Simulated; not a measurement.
Species: Md36+. Configuration: [Kr] 4d10 4f14 5s2 5p3 (the NIST ground configuration). All-electron calculation, Dirac Kohn-Sham, relativistic LDA (MacDonald-Vosko exchange, VWN5 correlation), spin-unpolarised, spherical densities, finite nucleus; open shells fill j = l - 1/2 first; Fermi nuclear charge, rms radius 5.89 fm (estimated from 0.836 A^(1/3) + 0.57 fm). Program: a radial shooting solver on a logarithmic mesh with Libxc functionals.

Radial electron density D(r) = 4 pi r^2 rho(r):

```
   r/bohr * D(r) (the largest magnitude, 199, reaches the edge; | marks zero)
 0.001237 |             *
 0.001406 |               *
 0.001598 |                 *
 0.001831 |                   *
 0.002081 |                      *
 0.002365 |                         *
 0.002688 |                            *
 0.003079 |                               *
   0.0035 |                                  *
 0.003977 |                                     *
 0.004521 |                                        *
 0.005179 |                                          *
 0.005886 |                                            *
  0.00669 |                                             *
 0.007604 |                                             *
 0.008711 |                                            *
 0.009901 |                                           *
  0.01125 |                                         *
  0.01279 |                                        *
  0.01465 |                                       *
  0.01665 |                                       *
  0.01893 |                                        *
  0.02151 |                                          *
  0.02465 |                                              *
  0.02801 |                                                  *
  0.03184 |                                                     *
  0.03618 |                                                      *
  0.04146 |                                                     *
  0.04712 |                                                  *
  0.05355 |                                              *
  0.06086 |                                            *
  0.06973 |                                            *
  0.07925 |                                               *
  0.09007 |                                                   *
   0.1024 |                                                     *
   0.1173 |                                                   *
   0.1333 |                                              *
   0.1515 |                                       *
   0.1722 |                                   *
   0.1973 |                                  *
   0.2242 |                                     *
   0.2548 |                                      *
   0.2896 |                                    *
   0.3318 |                             *
   0.3771 |                     *
   0.4286 |              *
   0.4872 |         *
   0.5582 |     *
   0.6344 |   *
    0.721 | *
   0.8195 |*
   0.9388 *
    1.067 *
    1.213 *
    1.378 *
    1.579 *
```

D(r) has 4 maxima, at r = 0.00736, 0.0368, 0.104, 0.253 bohr, and minima at 0.0159, 0.0649, 0.185 bohr, inside which lie 2.13, 10.77, 30.52 electrons.

Timing: the run behind this took 0.12 s on one thread (processor not recorded).
